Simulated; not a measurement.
All-electron atom: Md2+ in [Rn] 5f12.75 7p0.25 (fractional occupations, a model configuration).

All-electron calculation, scalar-relativistic Kohn-Sham, RPBE, spin-polarised, spherical densities, finite nucleus; open shells are filled with parallel spins first (spin-orbit coupling, left out, can overturn this in heavy ions); Fermi nuclear charge, rms radius 5.89 fm (estimated from 0.836 A^(1/3) + 0.57 fm). Program: a radial shooting solver on a logarithmic mesh with Libxc functionals.

Energy parts (hartree):
total: -35608.5364
kinetic: 43751.7485
electron-nucleus: -91821.1927
Hartree: 13022.3250
exchange-correlation: -561.4172

Orbitals (lengths in bohr, moments of r in powers of bohr):
| orbital | occ. | eigenvalue (hartree) | <r^4> |
|---|---|---|---|
| 1s up | 1 | -5373.879 | 1.170e-07 |
| 1s down | 1 | -5373.879 | 1.170e-07 |
| 2s up | 1 | -1043.227 | 0.00001524 |
| 2s down | 1 | -1043.226 | 0.00001524 |
| 2p up | 3 | -834.7031 | 0.00001547 |
| 2p down | 3 | -834.7028 | 0.00001547 |
| 3s up | 1 | -271.4143 | 0.0005361 |
| 3s down | 1 | -271.4074 | 0.0005361 |
| 3p up | 3 | -214.7289 | 0.0006937 |
| 3p down | 3 | -214.7215 | 0.0006937 |
| 3d up | 5 | -172.4722 | 0.0005440 |
| 3d down | 5 | -172.4664 | 0.0005439 |
| 4s up | 1 | -73.13807 | 0.01034 |
| 4s down | 1 | -73.13379 | 0.01034 |
| 4p up | 3 | -54.69447 | 0.01516 |
| 4p down | 3 | -54.69102 | 0.01516 |
| 4d up | 5 | -38.58879 | 0.01859 |
| 4d down | 5 | -38.58487 | 0.01858 |
| 4f up | 7 | -22.40709 | 0.01866 |
| 4f down | 7 | -22.40062 | 0.01865 |
| 5s up | 1 | -17.30468 | 0.1667 |
| 5s down | 1 | -17.28479 | 0.1665 |
| 5p up | 3 | -11.37867 | 0.2857 |
| 5p down | 3 | -11.35350 | 0.2852 |
| 5d up | 5 | -5.84245 | 0.5479 |
| 5d down | 5 | -5.81365 | 0.5477 |
| 5f up | 7 | -0.83100 | 4.216 |
| 5f down | 5.75 | -0.80355 | 4.379 |
| 6s up | 1 | -2.89706 | 4.061 |
| 6s down | 1 | -2.87247 | 4.093 |
| 6p up | 3 | -1.54167 | 11.38 |
| 6p down | 3 | -1.52426 | 11.54 |
| 7p up | 0.25 | -0.40200 | 591.7 |

The highest occupied level is 7p up at -10.939 eV. Spin moment in Bohr magnetons: 1.5. The electron density at the nucleus is 1.497e+07 e/bohr^3 (large components only).

The calculation behind this took 0.47 s of wall time on one thread (processor not recorded).
